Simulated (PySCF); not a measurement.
**Electron correlation in Ac⁶²⁺ (actinium, charge +62)**

Starting occupation: [Ar] 3d9, 3d3/2 with m_j = -3/2, -1/2, +1/2, +3/2, 3d5/2 with m_j = -3/2, -1/2, +1/2, +3/2, +5/2. All numbers are calculated (PySCF 2.14, X2C-1e with screened-nucleus spin-orbit coupling, Gaussian nucleus, in an even-tempered Gaussian basis (15 s from 20 bohr⁻², ratio 2.8; 13 p from 26 bohr⁻², ratio 2.8; 8 d from 26 bohr⁻², ratio 2.8; 3 f from 93 bohr⁻², ratio 3)). Frozen: [Ne]; 17 electrons correlated; the 72 highest virtual spinors left out.

MP2 pair energies summed by pair of shells (mhartree):

```json
{"pair": "3d3/2-3d5/2", "energy": "-153.14", "share (%)": "24.5"}
{"pair": "3d5/2-3d5/2", "energy": "-86.76", "share (%)": "13.9"}
{"pair": "3d5/2-3p3/2", "energy": "-78.00", "share (%)": "12.5"}
{"pair": "3d3/2-3p3/2", "energy": "-58.63", "share (%)": "9.4"}
{"pair": "3d3/2-3d3/2", "energy": "-56.67", "share (%)": "9.1"}
{"pair": "3d5/2-3p1/2", "energy": "-28.55", "share (%)": "4.6"}
{"pair": "3p1/2-3p3/2", "energy": "-27.75", "share (%)": "4.4"}
{"pair": "3p3/2-3p3/2", "energy": "-27.42", "share (%)": "4.4"}
{"pair": "3d5/2-3s1/2", "energy": "-24.65", "share (%)": "4.0"}
{"pair": "3d3/2-3p1/2", "energy": "-22.33", "share (%)": "3.6"}
{"pair": "3d3/2-3s1/2", "energy": "-20.19", "share (%)": "3.2"}
{"pair": "3p3/2-3s1/2", "energy": "-18.56", "share (%)": "3.0"}
{"pair": "3p1/2-3s1/2", "energy": "-9.83", "share (%)": "1.6"}
{"pair": "3p1/2-3p1/2", "energy": "-6.73", "share (%)": "1.1"}
{"pair": "3s1/2-3s1/2", "energy": "-4.78", "share (%)": "0.8"}
```

Total MP2 correlation energy: -623.99 mhartree.

At this charge the one-electron X2C treatment keeps the bare 1/r₁₂, with no two-electron picture change or Breit term. The effect here is smaller than on the frozen 1s shell.
